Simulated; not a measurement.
The input, for NH held as a closed-shell singlet (its ground state is a triplet, and unrestricted orbitals would lower the Hartree–Fock energy):
Input:
```yaml
crystal:
  periodic: [false, false, false]
  atoms:
    - {symbol: N, position_ang: [-0.00000000, -0.00000000, -0.12795744]}
    - {symbol: H, position_ang: [0.00000000, 0.00000000, 0.89570205]}
basis:
  gaussian:
    orbitals: def2-SVP
magnetization: {spin_polarized: false}
correlation: {method: mp2, electrons: outside_noble_gas}
accuracy: high
```

Task: Estimate the total energy that MP2/def2-SVP returns for this input.

Result: -54.9244 Eh

Task: Predict the MP2 correlation energy from MP2/def2-SVP.

Result: -0.1192 Eh

Task: Estimate the number of basis functions that MP2/def2-SVP returns for this input.

Result: 19
